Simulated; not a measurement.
Consider the redistribution: `C[B](C)[AlH2]` + `CC[SiH2]F` → `CB(C)[SiH2]F` + `C[CH2][AlH2]`.

Program: an electronic-structure code. Geometries: PBE0-D4/def2-TZVP. ΔE: electronic, gas phase. CBS: MP2 limit from def2 TZ/QZ plus the TZ coupled-cluster correction, frozen cores. This one scheme is used for every species. DFT in def2-TZVPP. B3LYP here is the variant with VWN-RPA as its local correlation; programs differ in this. Each species was taken in one conformer, which may not be the lowest.

`C[B](C)[AlH2]`:

Z-matrix (Å, degrees):
```
C
B 1 1.568
H 1 1.092 2 116.8
H 1 1.103 2 104.0 3 115.9
H 1 1.095 2 114.0 3 -129.2
C 2 1.568 1 117.5 3 151.8
Al 2 2.143 1 121.2 3 -28.2
H 6 1.095 2 114.0 1 22.5
H 6 1.103 2 104.0 1 -92.3
H 6 1.092 2 116.8 1 151.7
H 7 1.599 2 122.1 1 94.3
H 7 1.599 2 122.1 1 -85.7
```

`CC[SiH2]F`:

Cartesian coordinates in Å:
```
C -1.086 -0.857 -0.324
C -0.202 -0.112 0.674
Si 1.134 0.911 -0.118
F 2.089 -0.044 -0.987
H -0.500 -1.549 -0.933
H -1.859 -1.439 0.184
H -1.588 -0.166 -1.006
H -0.803 0.566 1.293
H 0.271 -0.813 1.370
H 0.561 1.917 -1.050
H 1.984 1.584 0.898
```

`CB(C)[SiH2]F`:

Z-matrix (Å, degrees):
```
C
B 1 1.558
H 1 1.092 2 114.9
H 1 1.103 2 104.8 3 114.8
H 1 1.093 2 114.5 3 -129.0
C 2 1.561 1 121.1 3 148.1
Si 2 2.021 1 120.9 3 -32.4
H 6 1.092 2 116.3 1 156.0
H 6 1.094 2 113.6 1 27.5
H 6 1.103 2 104.7 1 -87.4
F 7 1.612 2 112.5 1 7.0
H 7 1.492 2 111.8 1 127.3
H 7 1.492 2 111.1 1 -112.9
```

`C[CH2][AlH2]`:

```xyz
10

C     1.287    0.146    0.313
C    -0.206    0.453    0.402
Al   -1.396   -0.592   -0.750
H     1.880    0.773    0.987
H     1.672    0.305   -0.698
H     1.502   -0.895    0.569
H    -0.393    1.514    0.183
H    -0.562    0.331    1.435
H    -2.967   -0.337   -0.704
H    -0.817   -1.698   -1.737
```

```tsv
level	ΔE (kcal/mol)	difference from CCSD(T)/CBS
B3LYP-D4	-1.6	-0.9
ωB97M-V	-1.2	-0.5
B2PLYP	-1.3	-0.6
r2SCAN	-1.5	-0.8
r2SCANh	-1.3	-0.6
BHLYP	-1.0	-0.3
LC-ωPBE	-1.2	-0.5
HF/def2-SVP	-0.7	0.0
CCSD(T)/def2-SVP	-1.0	-0.3
CCSD(T)/def2-TZVPP	-0.7	0.0
CCSD(T)/CBS	-0.7	0
```

Largest T1 diagnostic among the species: 0.011.

Leaving LDA and LC-ωPBE aside and taking each functional with its dispersion term where it has one, the values, not all of them listed here, spread over 1.7 kcal/mol, from B97M-V to PBE-QIDH. From BLYP to BHLYP (50 % exact exchange), in def2-TZVPP and without D4, ΔE moves by +0.9 kcal/mol.

CCSD(T)/CBS has its own doubt, a few kJ/mol and more with outer-core shells, so smaller differences from it don't rank the levels.

Wall times of runs on species here (10 to 13 atoms): LC-wPBE/def2-TZVPP single point (3 runs), 2.2 to 4.2 s each on 2 to 4 threads; CCSD(T)/def2-SVP single point (4 runs), 1.3 to 4.9 s each on 2 to 4 threads; B3LYP-D4/def2-TZVPP single point (4 runs), 2.4 to 7 s each on 2 to 4 threads; wB97M-V/def2-TZVPP single point (4 runs), 5.5 to 19 s each on 2 to 4 threads; PBE0-D4/def2-TZVP relaxation (4 runs), 22 to 46 s each on 2 to 4 threads, plus one NVIDIA H100 GPU for one of the runs; PBE0-D4/def2-TZVP vibrational analysis (4 runs), 58 s to 3.7 min each on 2 to 4 threads, plus one NVIDIA H100 GPU for one of the runs. They ran on various AMD EPYC, Arm Neoverse and Intel Xeon processors (where recorded). Some hosts and some GPUs were shared with other jobs. The program was a development build.
